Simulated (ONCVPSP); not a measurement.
Fr: ONCV pseudisation with LDA (Perdew-Wang 92), scalar-relativistic reference atom.

ONCVPSP 4.0.1 input, shortened (lines: element, Z, core and valence counts, functional; n l f; lmax; l rc ep ncon nbas qcut; lloc lpopt rc5 dvloc0; l nproj debl; icmod fcfact rcfact), LDA (Perdew-Wang 92), scalar-relativistic:

```
  Fr 87.00   13    3  -001012      upf
    1    0    2.00
    2    0    2.00
    2    1    6.00
    3    0    2.00
    3    1    6.00
    3    2   10.00
    4    0    2.00
    4    1    6.00
    4    2   10.00
    4    3   14.00
    5    0    2.00
    5    1    6.00
    5    2   10.00
    6    0    2.00
    6    1    6.00
    7    0    1.00
    2
    0    3.25    0.00    4    7    3.80
    1    3.25    0.00    4    7    5.40
    2    3.10    0.02    4    7    2.80
    4    5    2.45    0.00
    0    2    1.00
    1    2    1.00
    2    2    2.70
    3    4.75    1.65
```

In the d channel the program set the typed energies aside and used 0.050, 2.750 Ha.

Poles of the logarithmic derivatives, all-electron (AE) and pseudo (PS). s: poles at -1.0, 1.4, 4.8 (AE) and -1.0, 1.3, 2.5 (PS) Ha. p: poles at -0.3, 2.1 (AE) and -0.3, 2.1, 4.5 (PS) Ha. d: poles at -2.1, 0.8, 3.7 (AE) and 0.8, 3.7 (PS) Ha. Test radii: s 3.31, p 3.31, d 3.15 bohr.

* Cutoffs needed: 6.6 Ha and 8.9 Ha (the cutoffs (Ha) at which the residual kinetic energy of the hardest occupied pseudo-wave falls to 1 and 0.1 mHa per electron)
* Ghost test: no bound ghost flagged; no localised positive-energy state flagged
* Largest excitation error: -49 meV (all-electron minus pseudo) for 6s2 6p5 7s1, out of 4 test configurations
* rms error of d²Exc/dni dnj: 7.01 mHa without and 2.02 mHa with the model core

The ONCVPSP run behind this took 5.1 s of wall time on one thread (processor not recorded).
